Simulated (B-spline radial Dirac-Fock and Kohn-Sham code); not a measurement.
Internal conversion coefficients of Mt at 620 keV

Z = 109 (meitnerium), transition energy 620 keV. Method: a Dirac-Hartree-Slater potential of the neutral atom with a Latter tail (no hole, which puts coefficients of high multipoles low close above an edge), finite nucleus with surface currents. Computed with a radial B-spline solver. Subshells that would emit electrons below 1 keV are left out.

Input file task.json (cfg lists n, l and occupation; rrms is the nuclear radius in fm):

```json
{"items": [{
  "Z": 109,
  "q": 0,
  "cfg": [[1, 0, 2], [2, 0, 2], [2, 1, 6], [3, 0, 2], [3, 1, 6], [3, 2, 10], [4, 0, 2], [4, 1, 6], [4, 2, 10], [4, 3, 14], [5, 0, 2], [5, 1, 6], [5, 2, 10], [5, 3, 14], [6, 0, 2], [6, 1, 6], [6, 2, 7], [7, 0, 2]],
  "A": 277,
  "rrms": 6.0196,
  "do": "conversion",
  "gamma": [620.0],
  "edges": {"K": 178409.41, "L1": 35871.96, "L2": 34962.13, "L3": 25584.37, "M1": 9565.02, "M2": 9111.42, "M3": 6853.13, "M4": 6126.51, "M5": 5725.85, "N1": 2698.62, "N2": 2476.06, "N3": 1836.94, "N4": 1484.85, "N5": 1378.04, "N6": 913.88, "N7": 882.58, "O1": 682.0, "O2": 583.24, "O3": 403.59, "O4": 257.99, "O5": 231.95, "O6": 61.68, "P1": 118.25, "P2": 83.85}
}]}
```

Command: `python xray2_run.py task.json out`

| subshell | electron energy (keV) | E1 | E2 | E5 | M2 | M3 |
| --- | --- | --- | --- | --- | --- | --- |
| K | 441.59 | 0.0122 | 0.0410 | 0.335 | 0.881 | 1.32 |
| L1 | 584.13 | 0.00196 | 0.0116 | 0.388 | 0.249 | 0.528 |
| L2 | 585.04 | 0.000613 | 0.0178 | 1.35 | 0.0563 | 0.154 |
| L3 | 594.42 | 0.000178 | 0.00227 | 0.108 | 0.00694 | 0.0722 |
| M1 | 610.43 | 0.000467 | 0.00306 | 0.126 | 0.0648 | 0.146 |
| M2 | 610.89 | 0.000163 | 0.00503 | 0.429 | 0.0163 | 0.0463 |
| M3 | 613.15 | 5.17e-05 | 0.000707 | 0.0362 | 0.00220 | 0.0239 |
| M4 | 613.87 | 1.22e-06 | 1.33e-05 | 0.0102 | 4.82e-05 | 0.000541 |
| M5 | 614.27 | 1.31e-06 | 4.32e-06 | 0.00205 | 2.98e-06 | 5.76e-05 |
| total |  | 0.0159 | 0.0849 | 3.03 | 1.31 | 2.38 |

Problem. For a pure M3 transition, what fraction of decays emits a photon?

Solution. 1/(1 + α) = 0.296 with the total α = 2.38; the total includes the outer subshells that are not listed.
